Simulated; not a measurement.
Reactions of `B[CH2][GeH2][Cl]`.

Program: an electronic-structure code. Geometries: PBE0-D4/def2-TZVP. ΔE: electronic, gas phase. CCSD(T)/CBS adds triple-zeta CCSD(T) − MP2 to the extrapolated MP2 energy (def2 sets, frozen cores). This one scheme is used for every species. Functionals use def2-TZVPP. No spin–orbit coupling; open shells (•) take unrestricted orbitals. For Br, Ge, Se outer-core shells are correlated without core-valence functions, which leaves a few kJ/mol of doubt a bond. Scalar relativity is left out up to krypton. One conformer a species, not always the lowest.

```tsv
reaction	CCSD(T)/CBS(def2) (kcal/mol)
`B[CH2][GeH2][Cl]` + `BS` → `BSB` + `[CH3][GeH2][Cl]`	-12.1
`B[CH2][GeH2][Cl]` + NH₃ → `[NH2][GeH2][Cl]` + `BC`	-0.9
`B[CH2][GeH2][Cl]` + HBr → `BBr` + `[CH3][GeH2][Cl]`	-17.1
`B[CH2][GeH2][Cl]` + H₂Se → `B[SeH]` + `[CH3][GeH2][Cl]`	-18.5
`B[CH2][GeH2][Cl]` + HCl → `[Cl][GeH2][Cl]` + `BC`	?
`B[CH2][GeH2][Cl]` + `N[SiH2]F` → `BN[SiH2]F` + `[CH3][GeH2][Cl]`	-27.3
`B[CH2][GeH2][Cl]` + H–F → `F[CH2][GeH2][Cl]` + BH₃	35.8
`B[CH2][GeH2][Cl]` + `O[SiH2]S` → `BO[SiH2]S` + `[CH3][GeH2][Cl]`	?
`B[CH2][GeH2][Cl]` + `OC(F)=[Se]` → `BCOC(F)=[Se]` + `[Cl][GeH3]`	?
`B[CH2][GeH2][Cl]` → `[BH2]`• + `[CH2][GeH2][Cl]`•	113.4
```

Fill in the missing values. (Estimate.)

Computed: `B[CH2][GeH2][Cl]` + HCl → `[Cl][GeH2][Cl]` + `BC`: -13.9 kcal/mol; `B[CH2][GeH2][Cl]` + `O[SiH2]S` → `BO[SiH2]S` + `[CH3][GeH2][Cl]`: -27.7 kcal/mol; `B[CH2][GeH2][Cl]` + `OC(F)=[Se]` → `BCOC(F)=[Se]` + `[Cl][GeH3]`: +22.0 kcal/mol.

Largest T1 diagnostic: 0.016, for `OC(F)=[Se]`.

Wall-clock times of runs on species here (2 to 10 atoms): PBE0-D4/def2-TZVPP single point (25 runs), 0.15 to 5.5 s each; CCSD(T)/def2-TZVPP single point (25 runs), 0.25 s to 7.7 min each; PBE0-D4/def2-TZVP relaxation (25 runs), 0.65 s to 1.9 min each; PBE0-D4/def2-TZVP vibrational analysis (23 runs), 1.2 s to 11 min each. They ran on 2 to 4 threads of various AMD EPYC, Arm Neoverse and Intel Xeon processors (where recorded). Some hosts were shared, and the program was a development build.
